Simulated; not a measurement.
Program: an electronic-structure code. Geometries: PBE0-D4/def2-TZVP. ΔE: electronic, gas phase. CBS: MP2 limit from def2 TZ/QZ plus the TZ coupled-cluster correction, frozen cores. This one scheme is used for every species. DFT in def2-TZVPP. B3LYP here is the variant with VWN-RPA as its local correlation; programs differ in this. One conformer a species, not always the lowest.

`CBCN` + `C#CNC` → `C#CN(C)CN` + `BC`  (substitution at a C–B bond)

Is it downhill or uphill in electronic energy at CCSD(T)/CBS, and by how much? (Best estimate.)

The calculation gave: Uphill: ΔE = +35.6 kJ/mol.

What do these levels give: PBE-D4, ωB97X-V, B3LYP, SCS-MP2/def2-TZVPP, MP2/CBS(def2), CCSD/CBS(def2)? (Estimate.)

Computed: PBE-D4 39.7, ωB97X-V 34.7, B3LYP 42.4, SCS-MP2/def2-TZVPP 28.5, MP2/CBS(def2) 32.7, CCSD/CBS(def2) 38.2 kJ/mol.

Largest T1 diagnostic among the species: 0.012.

The D4 term adds −6.2 kJ/mol with B3LYP and −3.5 kJ/mol with PBE0; it sums over pairs of atoms, weighted by their polarisabilities, and B3LYP, whose exchange is more repulsive, gets the larger term. In def2-TZVPP, CCSD(T) changes the Hartree–Fock value by −4.6 kJ/mol (the triples alone add −2.6 kJ/mol) and MP2 changes it by −7.5 kJ/mol.

Wall times of runs on species here (7 to 14 atoms): PBE-D4/def2-TZVPP single point (4 runs), 1.5 to 3.4 s each; CCSD(T)/def2-TZVPP single point (4 runs), 7 s to 16 min each. They ran on 2 to 4 threads of Arm Neoverse V1 or Arm Neoverse V2 (where recorded). Some hosts were shared, so the times are rough. The program was a development build.
